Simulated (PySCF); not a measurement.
## $^{15}$N shieldings along a series

GIAO PBE0/pcSseg-1 on GFN2-xTB geometries (PySCF 2.14.0 with density-fitted response routines, gas phase, non-relativistic):

| SMILES | IAO charge (e) of N | σ(N) (ppm) |
| --- | --- | --- |
| CCC[Si@H](N)O[SiH3] | -0.856 | 240.7 |
| CC(=O)CC[Si@H](N)O[SiH3] | -0.857 | 243.9 |
| COC(=O)CC[Si@@H](N)O[SiH3] | -0.858 | 243.6 |
| N[Si@H](CCCO)O[SiH3] | -0.849 | 229.7 |
| N[Si@@H](CCC1CC1)O[SiH3] | -0.849 | 235.3 |

Problem. Fit σ(N) as a line in the IAO charge of N. How well does it hold?

Solution. σ = -857.2 − 1283.5 x, with x in e; correlation -0.94, rms deviation 1.9 ppm, largest 2.8 ppm at `N[Si@@H](CCC1CC1)O[SiH3]`. A charge says how many electrons sit at the atom, not how easily they circulate, so such a line holds only within like compounds.

Problem. A further member, `CC[Si@@H](N)O[SiH3]`, has x = -0.856. What does the line predict, and what does the calculation give?

Solution. The line gives 241.5 ppm; the calculation 240.8 ppm, a difference of -0.7 ppm, within the usual scatter of the fit.

Cost: 6 timed runs behind this (PBE0/pcSseg-1 NMR shielding; inputs of 17 to 24 atoms) took 27 to 76 s of wall time each (median 49 s), on one thread of Arm Neoverse V2. The hosts were shared with other jobs.
